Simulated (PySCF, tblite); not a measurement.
Isomers of C7H10OSi2. Calculated harmonic vibrations of the isolated species, GFN2-xTB (tblite), most abundant isotopes, no scaling. Errors from tens to a few hundred cm⁻¹ against measured bands are possible. Modes of hydrogen on silicon can be 10 to 20 % off. One conformer each.

Electronic energies: PBE0/pcSseg-1 single points on the GFN2-xTB geometries (PySCF, gas phase).

```tsv
SMILES	electronic energy, lowest = 0 (kcal/mol)
C1=C[C@H](c2ccco2)[SiH2][SiH2]1	18.5
C#C[Si@@H]1C=C(C(=C)C)[SiH2]O1	0.0
C=C1[SiH2]C([SiH3])=C(C=O)C1=C	38.3
```

Question: How do GFN2-xTB zero-point energies change the relative energies?

Answer: 
| SMILES | ZPE (kcal/mol) | of it from modes above 1550 cm⁻¹ | electronic (kcal/mol) | with ZPE, lowest = 0 (kcal/mol) | lowest mode (cm⁻¹) | rings |
| --- | --- | --- | --- | --- | --- | --- |
| C#C[Si@@H]1C=C(C(=C)C)[SiH2]O1 | 87.8 | 48.6 | 0.0 | 0.0 | 39 | 1 |
| C1=C[C@H](c2ccco2)[SiH2][SiH2]1 | 88.3 | 43.7 | 18.5 | 18.9 | 38 | 2 |
| C=C1[SiH2]C([SiH3])=C(C=O)C1=C | 84.8 | 45.0 | 38.3 | 35.3 | 9i | 1 |

The zero-point energies span 3.5 kcal/mol, from `C=C1[SiH2]C([SiH3])=C(C=O)C1=C` to `C1=C[C@H](c2ccco2)[SiH2][SiH2]1`. Slightly imaginary modes are left out of the zero-point energy: `C=C1[SiH2]C([SiH3])=C(C=O)C1=C` 9.0i cm⁻¹. The order is unchanged.

Question: And how do the electronic energies of GFN2-xTB itself compare?

Answer: `C#C[Si@@H]1C=C(C(=C)C)[SiH2]O1` 0.0; `C1=C[C@H](c2ccco2)[SiH2][SiH2]1` 12.8; `C=C1[SiH2]C([SiH3])=C(C=O)C1=C` 39.4 kcal/mol, lowest = 0. Against the energies above, taken from the same isomer `C#C[Si@@H]1C=C(C(=C)C)[SiH2]O1`, the largest difference is 5.7 kcal/mol.

Wall times with 20 atoms in the input: PBE0/pcSseg-1 NMR shielding in PySCF (3 runs), 62 s to 1.7 min each. They ran on one thread of Arm Neoverse N1 or Arm Neoverse V2. The times give a sense of scale. The hosts were shared with other jobs, which can slow a run.
